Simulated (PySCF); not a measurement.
All values below come from PBE0-D3(BJ)/def2-TZVP // PBE0-D3(BJ)/def2-SVP in PySCF. Gas-phase values, no solvent. One relaxed conformer stands for a flexible species; it need not be the lowest. Delta-SCF ions had no search for a lower state. Excitations are Tamm–Dancoff values on a coarser integration grid. The basis has no diffuse functions, so Rydberg states are missing or too high.

Reference species (SMILES): `Oc1cccc(C(F)(F)F)c1` (H–O–C–C torsion 180°) (neutral, multiplicity 1).

```yaml
LUMO: -0.98 eV
vertical ionisation energy (Delta-SCF): 8.87 eV
HOMO–LUMO gap: 6.02 eV
T1 excitation (TDA): 3.89 eV
```

Changed species: `FC(F)(F)c1ccc(O)cc1` (H–O–C–C torsion 0°).

**Question.** What does the change do to the LUMO, vertical ionisation energy (Delta-SCF), HOMO–LUMO gap and T1 excitation (TDA)?

**Answer.** the LUMO increases by 0.22 eV, to -0.76 eV; the vertical ionisation energy (Delta-SCF) goes up by 0.04 eV, to 8.91 eV; the HOMO–LUMO gap rises by 0.28 eV, to 6.30 eV; the T1 excitation (TDA) goes up by 0.06 eV, to 3.95 eV.
